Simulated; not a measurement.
PBE against PBE0 for AlCl2(OH), multiplicity 1. Each level is taken at its own relaxed geometries (where no basis is named, def2-TZVP; correlated levels with the program's default frozen cores; DFT functionals carry a dispersion term only where D3 is named).

The structure compared is the lowest at PBE0 among those that both levels reach and that pass the checks made (modes over 15 cm⁻¹, clear bonding, no singlet with degenerate open orbitals and, where defined, T1 under 0.022 for singlets or 0.03 for open shells and <S²> within 0.1 of the pure value). Its geometry at PBE0:

```xyz
5

Al     0.2780     0.2659     0.0679
Cl     2.3243     0.4256     0.3445
Cl    -0.9164     1.9684     0.1298
O     -0.3757    -1.2549    -0.2032
H     -1.3103    -1.4049    -0.3391
```
Charge 0, spin multiplicity 1.

```tsv
quantity	PBE	PBE0	MP2	PBE − PBE0
mean Cl–Al bond (Å)	2.091	2.076	2.081	+0.015
mean O–Al bond (Å)	1.697	1.677	1.685	+0.020
mean O–H bond (Å)	0.968	0.956	0.961	+0.012
highest mode (cm⁻¹)	3790	3957	3906	-167
harmonic zero-point energy (kcal/mol)	10.35	10.71	10.66	-0.36
```

The ab initio and DFT runs are restricted. MP2 started from a stationary point reached with PBE0/def2-TZVP. Only some starts were tried; other isomers or loose complexes may lie lower. Modes are matched by rank, not by symmetry. 

PBE0 is itself an approximate functional, so these are differences between two approximations. Differences are taken before rounding.
Bonds are judged by distance (1.2 times the sum of covalent radii, 1.32 for bridging hydrogen, 1.5 where pieces are held stiffly; atoms across a flat four-ring of two O, N, S or halogen bridges, and doubly bridged s-block atoms, are not joined).
